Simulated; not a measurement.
Ideal-gas functions of `[F][AlH][NH][SiH3]` at 400 K and 1 bar, from a frequency run at PBE0-D4/def2-TZVP.

Molar mass 93.11 g/mol, point group Cs (symmetry number 1), electronic degeneracy 1, moments of inertia 23.857, 293.989, 312.039 u Å². Harmonic wavenumbers (cm⁻¹, unscaled): 82, 115, 130, 234, 471, 506, 593, 652, 716, 777, 841, 937, 940, 958, 988, 1134, 2001, 2204, 2212, 2229, 3587.

Use S(trans) = R[1.5 ln M + 2.5 ln T − 1.1517]; rotational temperatures θ = 24.2544 K / I; S(rot) = R[ln(√π/σ · √(T³/θAθBθC)) + 1.5]; for each mode x = 1.438777 ν̃/T, S = R[x/(eˣ − 1) − ln(1 − e⁻ˣ)] and H = RT x/(eˣ − 1); 1 cm⁻¹ = 0.0119627 kJ/mol; R = 8.31446 J/(mol·K).

Question: By hand: the entropy, in J/(mol·K).

Answer: Translation 171.5. Rotation: θ = 1.0167, 0.0825, 0.0777 K, giving 112.9. Vibration, mode by mode: 18.50, 15.71, 14.71, 9.99, 4.86, 4.40, 3.43, 2.90, 2.42, 2.04, 1.70, 1.29, 1.28, 1.21, 1.11, 0.73, 0.05, 0.03, 0.03, 0.02, 0.00, in all 86.4. Electronic 0.0. Sum 370.8 J/(mol·K).

Question: By hand: H − E and G − E in kJ/mol, counted from the electronic energy.

Answer: Zero-point energy ½ × 22307 × 0.0119627 = 133.4; thermal vibration 18.1; translation, rotation and pV give 4 RT = 13.3. H − E = 164.8 kJ/mol, and G − E = 164.8 − 400 × 370.8/1000 = 16.5 kJ/mol.

Vibration gives 23 % of the entropy, 48.9 J/(mol·K) of it from the modes under 150 cm⁻¹: soft modes count most, and the harmonic formula is weakest for them. The sum counts one conformer and one mirror image; others add a mixing term.

Wall times of runs on this molecule (9 atoms): PBE0-D4/def2-TZVP relaxation, 36 s; PBE0-D4/def2-TZVP vibrational analysis, 2.1 min. They ran on 2 threads of Arm Neoverse V1. The hosts were shared, so the times are rough. The program was a development build.
